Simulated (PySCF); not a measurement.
C5H5Ga, neutral, multiplicity 1. Atoms are numbered in the order given.

```xyz
11

Ga     0.0000     0.0000    -1.1223
C     -0.7113     0.9791     0.9931
C      0.7113     0.9791     0.9931
C      1.1510    -0.3740     0.9931
C      0.0000    -1.2102     0.9931
C     -1.1510    -0.3740     0.9931
H     -1.3516     1.8604     0.9993
H      1.3516     1.8604     0.9993
H      2.1870    -0.7106     0.9993
H      0.0000    -2.2995     0.9993
H     -2.1870    -0.7106     0.9993
```

The structure is a stationary point at TPSSh-D3(BJ)/def2-SVP. The isomer is the one that the SMILES or the coordinates give; other isomers of the formula were not compared.

The numbers are results of PySCF with ωB97X/def2-TZVP, not measurements.

The molecule is in vacuum.

Question: Estimate the frontier levels, gap, dipole moment and polarisability. (An estimate is asked for; the answer gives what the named calculation found.)

Answer: 
| Item | Value |
|---|---|
| highest occupied level | -9.07 eV |
| lowest empty level | 1.63 eV |
| orbital gap | 10.70 eV |
| dipole moment | 0.22 D |
| quadrupole, principal values (traceless, Buckingham form, about the centre of nuclear charge) | -8.77, 4.38, 4.38 D·Å |
| mean static polarisability | 85.8 bohr³ (12.71 Å³) |
| polarisability, principal values | 82.2, 82.2, 92.9 bohr³ |
